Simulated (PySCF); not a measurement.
## Two-dimensional NMR puzzle

Compound of formula C$_{7}$H$_{8}$. Correlations simulated from computed shifts and couplings:

HSQC (one-bond C–H):
```
  δH    δC  ¹J(C,H) (Hz)
2.00  36.9           138
1.40  17.1           190
1.17  26.5           172
```

COSY cross peaks (|J| ≥ 2 Hz):
```
  δH    δH  abs. J (Hz)  bonds
1.40  1.17          5.5      3
```

HMBC (two and three bonds, |J| ≥ 2.5 Hz):
```
  δH                    δC [abs. J in Hz]
2.00               26.5 [2.9], 17.1 [7.9]
1.40                           17.1 [3.5]
1.17  36.9 [5.4], 26.5 [10.0], 17.1 [3.8]
```

Theory: B3LYP/pcSseg-2 with gauge-including orbitals, PBE0-D3(BJ)/def2-SVP geometry, B3LYP/pcJ-1 coupling constants (without the spin–dipole term), in PySCF 2.14 (non-relativistic, one averaged value for each set of equivalent atoms, a single conformation, gas phase).

Scale: ¹H (σref 31.39), ¹³C (σref 179.19) against TMS (reference shieldings calculated alike).

Exchangeable hydrogens are left out of these lists, and C,H couplings along chains are those of one rotamer, so weak HMBC peaks may be missing or extra.

Question: Assemble the structure.

Answer: SMILES C1[C@H]2[C@@H]3[C@H]2[C@@H]2[C@H]1[C@H]32.

Mapped SMILES: `[CH2:1]1[C@H:2]2[C@@H:3]3[C@H:4]2[C@@H:5]2[C@H:6]1[C@H:7]32`. Each H is labelled by its parent atom.

δC 36.9 is C1, an sp3 CH2 in a ring (δH 2.00). δC 26.5 is C2/C6, a three-membered-ring carbon (δH 1.17). δC 17.1 is C3/C4/C5/C7, a three-membered-ring carbon (δH 1.40). COSY links 1.40–1.17.

The data come from this structure; uniqueness wasn't tested.

Unscaled 3J(H,H) at this level run about 10 % above measured values. Shifts are as computed. Against solution values, carbons near 30 ppm lie about +3 ppm off and those near 130 ppm about +8 ppm. Of 1211 compounds with measured shifts, 218 miss one by over three times the rms of a fit or turn the order of signals round; such compounds aren't used in these exercises.

Wall-clock times with 15 atoms in the input: B3LYP/pcJ-1 indirect spin-spin coupling, 40 s; B3LYP/pcSseg-2 NMR shielding, 52 s. They ran on one thread (processor not recorded). This isn't a like-for-like benchmark.
